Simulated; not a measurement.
Reaction (isomerisation): `C[CH]1[CH2][Al]1[CH3]` → `CC/C=[CH]/[AlH2]`

Isolated molecules relaxed with PBE0-D4/def2-TZVP; ΔE leaves out vibrations. CCSD(T)/CBS adds triple-zeta CCSD(T) − MP2 to the extrapolated MP2 energy (def2 sets, frozen cores). DFT in def2-TZVPP. Each species was taken in one conformer, which may not be the lowest.

```tsv
level	ΔE (kcal/mol)
PBE-D4	-8.0
r2SCAN-D4	-9.1
PBE0-D4	-8.8
ωB97M-V	-10.9
MP2/def2-TZVPP	-10.5
SCS-MP2/def2-TZVPP	-13.7
SCS-MP2/def2-QZVPP	-13.3
MP2/CBS(def2)	-9.8
```

(1) What does CCSD(T)/CBS give? (Best estimate.)

Largest T1 diagnostic among the species: 0.010.

Results:

(1) Computed: -12.4 kcal/mol. The listed levels differ from it by 4.4, 3.3, 3.6, 1.5, 1.9, -1.3, -0.9, 2.6 kcal/mol.

In def2-TZVPP, CCSD(T) changes the Hartree–Fock value by +10.4 kcal/mol (the triples alone add +0.8 kcal/mol) and MP2 changes it by +13.0 kcal/mol. From PBE to PBE0 (25 % exact exchange), in def2-TZVPP and without D4, ΔE moves by −0.8 kcal/mol.

CCSD(T)/CBS has its own doubt, a few kJ/mol and more with outer-core shells, so smaller differences from it don't rank the levels.

Wall times of runs on species here (14 atoms): PBE-D4/def2-TZVPP single point (2 runs), 3.1 to 3.2 s each; CCSD(T)/def2-TZVPP single point (2 runs), 3.7 to 3.8 min each. They ran on 4 threads of Arm Neoverse V1. The hosts were shared with other jobs. The program was a development build.
